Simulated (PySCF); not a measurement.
# ¹⁵N chemical shifts

- shielding tensors at PBE0/pcSseg-1 (GIAO)
- GFN2-xTB structure
- program: PySCF 2.14
- rapidly exchanging positions averaged, non-relativistic, single conformer, no solvent

Shieldings were converted by a linear fit to measured shifts: ¹⁵N (scatter 6.3 ppm rms vs CH3NO2, solution or neat liquid). A few per cent of atoms miss by over 2 rms, more outside the fitted compound classes.

(1) Give the ¹⁵N shifts of `C#Cc1nncc([SiH3])c1C`, `c1ccc2cnccc2c1`, `O=S(=O)(O)c1cccnc1`.

(2) Match the shifts -59.4, -103.4, -377.0 ppm to `N#CC#CC1=CCC=CC1`, `N#C[SiH2]C[C@H]([SiH3])[SiH2]F`, `C[C@@H]1[SiH2]C[C@@H]1N([SiH3])[SiH3]`.

## Answers

(1) 
```
                                                       compound                      environment  δ (ppm)
[CH:1]#[C:2][c:3]1[n:4][n:5][cH:6][c:7]([SiH3:8])[c:9]1[CH3:10]  N4: pyridine-type ring nitrogen     51.5
[CH:1]#[C:2][c:3]1[n:4][n:5][cH:6][c:7]([SiH3:8])[c:9]1[CH3:10]  N5: pyridine-type ring nitrogen     23.8
                                                 c1ccc2cnccc2c1      pyridine-type ring nitrogen    -67.0
                                             O=S(=O)(O)c1cccnc1      pyridine-type ring nitrogen    -60.4
```

(2) -59.4: N#C[SiH2]C[C@H]([SiH3])[SiH2]F (nitrile nitrogen); -103.4: N#CC#CC1=CCC=CC1 (nitrile nitrogen); -377.0: C[C@@H]1[SiH2]C[C@@H]1N([SiH3])[SiH3] (nitrogen bonded to C, 2 Si).

Time and hardware: 6 timed runs behind this (PBE0/pcSseg-1 NMR shielding; inputs of 15 to 23 atoms) took 29 s to 3.4 min of wall time each (median 53 s), on one thread of Arm Neoverse N1 or Intel Xeon at 2.5 GHz (where recorded). Some hosts were shared, so the times are rough.
